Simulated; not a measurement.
The numbers below are computed, except where a source is named.
Excited configurations of Sg XII: one electron is placed in a higher orbital outside [Rn] 5f8. The ground configuration is [Rn] 5f9. Code: a radial shooting solver on a logarithmic mesh with Libxc functionals. Model: scalar-relativistic Kohn-Sham, LDA (Slater exchange, Perdew-Wang correlation), spin-unpolarised, spherical densities, finite nucleus; Fermi nuclear charge, rms radius 5.97 fm (estimated from 0.836 A^(1/3) + 0.57 fm). Excitation = E - E(ground); binding = E(ion) - E, where the ion is the core of charge +12; n* = 12/sqrt(2 binding) in atomic units. These energies are relativistic, and a one-electron ion of charge +12 with no core already has n* below n in this formula (scalar-relativistic equation, point nucleus: 6d 5.999, 6f 5.999, 7s 6.997, 7p 6.998, 7d 6.999, 7f 6.999). The quantum defect is therefore taken as that value minus n*, so that it holds no relativistic shift of the bare ion.

outer orbital  excitation (eV)  binding (eV)     n*  quantum defect  eigenvalue (eV)  <r> (bohr)
6d                      70.574        159.97  3.500           2.499          -152.06       1.406
6f                      121.29        109.26  4.235           1.765          -103.25       1.810
7s                      91.333        139.21  3.752           3.245          -133.40       1.824
7d                      137.86        92.681  4.598           2.401          -88.778       2.480
7f                      160.33        70.213  5.282           1.717          -67.128       3.068

Estimate the row for 7p.

Answer. excitation (eV) 114.62; binding (eV) 115.92; n* 4.111; quantum defect 2.887; eigenvalue (eV) -111.12; <r> (bohr) 2.103. The Delta-SCF ionisation energy is 230.54 eV (NIST Atomic Spectra Database: 224 eV, theoretical). Self-interaction in the functional shifts the binding energies and quantum defects, so they are the method's values and not measured ones. Spin polarisation and multiplet splitting are left out, so open shells lie too high by an amount that depends on their filling. Spin-orbit splitting is averaged out at the scalar-relativistic level.

Beside tabulated values, note that spin-unpolarised runs miss the spin-polarisation part of the exchange energy of open shells, and scalar-relativistic runs lack spin-orbit coupling.

Timing: 8 timed runs behind this took 0.16 to 0.17 s of wall time each (median 0.16 s), on one thread (processor not recorded).
